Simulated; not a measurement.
Results of a calculation; reference values are marked as such.
Problem. Spin polarisation of the 5f12 shell in Fm. Start: [Rn] 5f(up 6, down 6) 7s2; electrons of 5f are moved from spin down to spin up, other shells keep equal spins. Code: a radial shooting solver on a logarithmic mesh with Libxc functionals. Model: scalar-relativistic Kohn-Sham, PBE, spin-polarised, spherical densities, finite nucleus; Fermi nuclear charge, rms radius of each element as measured or else 0.836 A^(1/3) + 0.57 fm. Estimate the energy gained and the exchange splitting at a moment of 2 Bohr magnetons.

Solution. At moment 2 the spin-polarisation energy is -0.569 eV and the 5f exchange splitting 1.138 eV, that is 0.569 eV per Bohr magneton; E = -I m^2/4 would give I = 0.569 eV.

Cost: two timed runs behind this needed 0.31 s of wall time each, on one thread (processor not recorded).
